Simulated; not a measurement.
Molecule: CH7ClNSi2, net charge 0, doublet state. It need not be the lowest isomer of its formula. SMILES: C[Si@H](Cl)N[SiH2]
Structure (B3LYP-D3(BJ)/def2-TZVP minimum search):
```
Si
N 1 1.7239
H 2 1.0133 1 114.15
Si 2 1.7401 3 113.79 1 166.79
H 1 1.4756 2 108.49 3 -43.23
H 4 1.4875 2 107.86 3 157.84
H 4 1.4903 6 110.38 2 117.51
C 1 1.8548 5 113.29 2 123.56
H 8 1.0909 1 111.20 5 175.37
H 8 1.0910 9 107.92 1 120.42
H 8 1.0915 9 108.42 10 117.52
Cl 1 2.0839 5 105.01 2 -118.74
```
Charge 0, spin multiplicity 2.

Quantity: atomisation energy (electronic, to ground-state atoms); the coupled-cluster value holds the core correlation from cc-pwCVTZ, in eV. Correlated levels leave the core frozen unless marked. Open shells are spin-unrestricted. No spin-orbit coupling. Non-relativistic. CBS marks a two-point X^-3 extrapolation of the correlation energy; Hartree-Fock from the larger set.

Level to compare with: CCSD(T)/CBS(cc-pV(T+d)Z,cc-pV(Q+d)Z) plus the core term, 42.31 eV. It is a level with limits of its own, and the differences hold the functionals' basis error too.

Rank these functionals by how close they come to CCSD(T)/CBS(cc-pV(T+d)Z,cc-pV(Q+d)Z), closest first: r2SCAN/def2-TZVPD; r2SCAN0/def2-TZVPD; PBE/def2-TZVPD; SVWN5/def2-TZVPD.

r2SCAN/def2-TZVPD (meta-GGA, 42.15 eV, difference -0.16), PBE/def2-TZVPD (GGA, 42.10 eV, difference -0.21), r2SCAN0/def2-TZVPD (hybrid meta-GGA, 41.70 eV, difference -0.61), SVWN5/def2-TZVPD (LDA, 47.33 eV, difference 5.02)
